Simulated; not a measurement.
Harmonic frequencies (cm⁻¹) at PBE0-D4/def2-TZVP from the program: 72, 80, 160, 243, 286, 393, 532, 550, 680, 695, 769, 853, 948, 956, 1035, 1088, 1139, 1199, 1306, 1383, 1415, 1439, 1506, 2234, 2243, 3021, 3034, 3077, 3101, 3859.

Each molecule was computed in one conformer, which needn't be the lowest.

(1) Which molecule is it?
A. `OCC[SiH2]Cl`
B. `[GeH3][Ga]1[BH][CH2][AlH]1`
C. `CCO[SiH2]Cl`
D. `B[C@@H](F)[Si@@H](N)F`

Answers

(1) A.

Wall-clock times of runs on species here: PBE0-D4/def2-TZVP vibrational analysis (4 runs), 66 s to 5.1 min each. They ran on 2 to 4 threads of AMD EPYC 7R13 or Arm Neoverse N1 (where recorded), plus one NVIDIA H100 GPU for one of the runs. Some shared hosts and GPUs; development build.
